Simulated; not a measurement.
Results of a calculation; reference values are marked as such.
Ionisation ladder of silicon, from Si I to Si IX. Each ion is in the ground configuration listed by NIST, and IE = E(next ion) - E(this ion). Code: a radial shooting solver on a logarithmic mesh with Libxc functionals. Model: non-relativistic Kohn-Sham, TPSS, spin-polarised, spherical densities, point nucleus; open shells are filled with parallel spins first; meta-GGA in the generalised Kohn-Sham scheme.

species  configuration  E (hartree)  IE, Delta-SCF (eV)  -e(HOMO) (eV)     HOMO  <r> HOMO (bohr)  IE, NIST (eV)       kind  error (eV)
Si I      [Ne] 3s2 3p2   -289.39469               8.326          4.692    3p up             2.72          8.152       exp.      +0.174
Si II     [Ne] 3s2 3p1   -289.08873              16.263         12.154    3p up             2.43         16.346       exp.      -0.083
Si III        [Ne] 3s2   -288.49109              33.191         28.546       3s             1.96         33.493       exp.      -0.302
Si IV         [Ne] 3s1   -287.27133              45.206         40.279    3s up             1.85         45.142       exp.      +0.065
Si V              [Ne]   -285.61002              167.51         149.00       2p            0.532         166.77       exp.        +0.7
Si VI     [He] 2s2 2p5   -279.45429              205.86         186.37  2p down            0.509         205.28  semi-emp.        +0.6
Si VII    [He] 2s2 2p4   -271.88922              245.42         225.56  2p down            0.490         246.57  semi-emp.        -1.1
Si VIII   [He] 2s2 2p3   -262.87004              304.97         281.82    2p up            0.463         303.59  semi-emp.        +1.4
Si IX     [He] 2s2 2p2   -251.66261              352.40         328.43    2p up            0.447          351.3  semi-emp.        +1.1

Reference values: NIST Atomic Spectra Database (exp. = measured, semi-emp. = semi-empirical, theory = theoretical value adopted there). The ionisation energy per charge of the ion left behind rises most, in proportion, at Si V ([Ne]), from 11.302 to 33.501 eV. Against the entries that are not theoretical the mean signed error is +0.2 % and the largest +2.1 %. Open shells are spherical and high-spin; term and fine-structure splittings are not resolved.

Cost: 10 timed runs behind this took 0.07 to 0.14 s of wall time each (median 0.11 s), on one thread (processor not recorded).
